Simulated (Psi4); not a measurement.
Cl4Pd (SMILES [Cl][Pd-2]([Cl])([Cl])[Cl]), charge -2, singlet, at a GFN2-xTB geometry (such geometries of metal compounds can be far from the true shape) (all electrons, no relativity) (a gas-phase anion, which may not be bound at this level); M06-2X/3-21G in Psi4.

A correct input:

Here is a job for Psi4.
```
memory 2 GB

molecule {
-2 1
Pd
Cl 1 2.311710
Cl 1 2.311710 2 90.000000
Cl 1 2.311710 3 90.000000 2 180.000000
Cl 1 2.311710 2 90.000000 3 180.000000
}

set basis 3-21g
set scf_type pk

energy('m06-2x')
print_variables()
```

It converges to -6749.94646 Eh.

Edit:
```diff
 Cl 1 2.311710 2 90.000000
-Cl 1 2.311710 3 90.000000 2 180.000000
+Cl 5 2.311710 3 90.000000 2 180.000000
 Cl 1 2.311710 2 90.000000 3 180.000000
```

**Question.** What happens when this is run?

**Answer.** Row 4 of the Z-matrix refers to an atom that comes later. The program stops before any SCF cycle: `Fatal Error: Error finding defined anchor atom 5`.

Edit:
```diff
 set scf_type pk
+set docc [59, 1]
```

**Question.** What happens when this is run?

**Answer.** docc doesn't fit the electrons and irreps. The program stops before any SCF cycle: `Fatal Error: Input DOCC array has the wrong dimensions`.

Edit:
```diff
-set basis 3-21g
+set basis 3-1g
 set scf_type pk
```

**Question.** What happens when this is run?

**Answer.** The basis name is misspelt as 3-1g. The program stops before any SCF cycle: `psi4.driver.qcdb.exceptions.BasisSetNotFound: BasisSet::construct: Unable to find a basis set for atom 1 for key BASIS among:`.

Edit:
```diff
-energy('m06-2x')
+enrgy('m06-2x')
 print_variables()
```

**Question.** What happens when this is run?

**Answer.** The driver's name is misspelt. The program stops before any SCF cycle: `NameError: name 'enrgy' is not defined`.

Edit:
```diff
 molecule {
--2 1
+-2 3
 Pd
 set basis 3-21g
+set reference uks
 set scf_type pk
```

**Question.** What happens when this is run?

**Answer.** The multiplicity was typed as 3. The run ends without an error, but with the wrong result: -6749.88053 Eh against -6749.94646 Eh for the correct input (41.37 kcal/mol).
